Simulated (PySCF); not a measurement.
PySCF input:

```python
from pyscf import gto, scf, dft

mol = gto.M(
    atom='''
    Rb   -0.00000000   -0.00000000   -2.26731938
    I     0.00000000    0.00000000    1.58284561
    ''',
    basis='def2-tzvpd',
    ecp='def2-tzvp',
    charge=1,
    spin=1,
    symmetry='C2v',
    verbose=4,
)

mf = dft.UKS(mol, xc='bp86').density_fit(auxbasis='def2-universal-jkfit')
mf.grids.level = 3
mf.conv_tol = 1e-9
mf.max_cycle = 100
mf.max_memory = 1500
mf.kernel()
if not mf.converged:
    mf = mf.newton()
    mf.kernel(mf.make_rdm1())
mf.analyze()
```

**Question.** What final total energy does it print?

**Answer.** -321.78388 Eh (BP86/def2-TZVPD).
